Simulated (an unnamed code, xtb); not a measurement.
## Ligand exchange: BH(CH3)2 + C2H6O → B(CH3)2(OH) + C2H6

Species: BH(CH3)2, singlet; C2H6O (ethanol) `CCO`, singlet; B(CH3)2(OH), singlet; C2H6 (ethane) `CC`, singlet. The partners trade H for OH: B–H and C–OH bonds give way to B–OH and C–H.

Shapes, held fixed at every level: PBE0-D4/def2-TZVP. Flexible molecules stand in one conformer, not always the lowest. Programs: unnamed code, xtb 6.7.1, xtb 6.7.1 later snapshot. The zero-point and thermal change to 298 K, harmonic and unscaled (PBE0-D4/def2-TZVP), is +6.3 kJ/mol.

```tsv
level	kind	ΔH(298 K) (kJ/mol)	less CCSD(T)/CBS estimate
GFN0-xTB	semi-empirical	-131.7	+91.4
SPW92/def2-TZVPP	LDA	-224.1	-1.0
wB97X-V/def2-TZVPP	range-separated hybrid	-217.4	+5.7
B2PLYP/def2-TZVPP	double hybrid	-223.9	-0.8
CCSD(T)/def2-SVP	coupled cluster or CI	-235.5	-12.4
CCSD/def2-SVP	coupled cluster or CI	-234.1	-11.0
CCSD/def2-TZVPP	coupled cluster or CI	-222.9	+0.2
CCSD(T)/CBS estimate	coupled cluster or CI	-223.1	0.0
```

The highest level, CCSD(T)/CBS estimate, gives ΔH(298 K) = -223.1 kJ/mol; the levels span -235.5 to -131.7. GFN0-xTB strays far from the other rows. The column of differences is taken from that level and isn't an error. No measured value is set beside it here. The CBS estimate extrapolates MP2 from def2-TZVPP and def2-QZVPP and adds CCSD(T) − MP2 in the triple-zeta set, cores frozen.

The unnamed code was a development build.
